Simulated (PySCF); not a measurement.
# From a computed spectrum to the compound

A species of 7 atoms with charge 1 has these harmonic modes (PBE0, small Gaussian bases with core potentials, PySCF 2.14.0):

| cm⁻¹ | km/mol | symmetry |
| --- | --- | --- |
| 94 | 0.0 | a2 |
| 146 | 6.7 | b1 |
| 333 | 28.2 | a1 |
| 342 | 0.4 | a1 |
| 375 | 18.4 | b2 |
| 493 | 53.8 | b1 |
| 550 | 5.4 | b2 |
| 610 | 10.8 | a1 |
| 797 | 94.9 | b2 |
| 823 | 0.0 | a2 |
| 890 | 179.7 | a1 |
| 958 | 49.2 | b2 |
| 1176 | 521.5 | a1 |
| 1969 | 115.3 | b2 |
| 1982 | 568.6 | a1 |

Q: Which species is it, and in which structure?

A: [Gd(ox)]+ (singlet in the valence; each metal's 4f electrons, 7 of them, lie in its core potential, out of spins and levels):
```xyz
7

Gd    0.0000    0.0000   -0.9851
O     1.2517    0.0000    0.5933
O    -1.2517    0.0000    0.5933
C     0.7850    0.0000    1.8846
C    -0.7850    0.0000    1.8846
O     1.4487    0.0000    2.8560
O    -1.4487    0.0000    2.8560
```
Ideal gas at 298.15 K and 1 bar: S = 361.6 J/(mol K), Cp = 93.7 J/(mol K), H − H(0 K) = 18.6 kJ/mol (rigid rotor, harmonic modes, spin degeneracy alone, that of the 4f electrons in the core included). An lcecp potential fixes the number of 4f electrons, so in runs with it no electron can move into or out of that shell.
 The answer isn't unique; the calculation gave this one.

Cost: the PySCF run behind this (7 atoms in its input) took 2.3 min of wall time on 2 threads of Arm Neoverse V1. The host was shared with other jobs.
